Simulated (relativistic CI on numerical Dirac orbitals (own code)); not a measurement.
# Crystal-field levels of Fm³⁺, 5f11

Calculated by Dirac-Coulomb-Breit CI, separate exchange-only KLI orbitals for each configuration, model QED, valence Slater integrals scaled by 0.8, one configuration in a parametric crystal field (own radial code).

Field parameters in Wybourne normalisation; cubic f-shell fields have B⁴₄ = √(5/14) B⁴₀ and B⁶₄ = −√(7/2) B⁶₀. The field is a parameter set, without covalency.

S is read from ⟨S²⟩ = S(S + 1).

Levels (cm⁻¹, degeneracy): 0 (2), 248 (4), 316 (2), 1121 (4), 1357 (4), 8988 (2), 9408 (4), 9772 (4), 11150 (2), 11205 (4), 11413 (2), 11739 (4).

Q: Which field gives this pattern?
A. Oh, B40 = 1990, B60 = 1620 cm⁻¹
B. Oh, B40 = -6300, B60 = 510 cm⁻¹
C. Oh, B40 = -2920, B60 = 1550 cm⁻¹

A: C. Oh, B40 = -2920, B60 = 1550 cm⁻¹, ground level with S = 1.42.
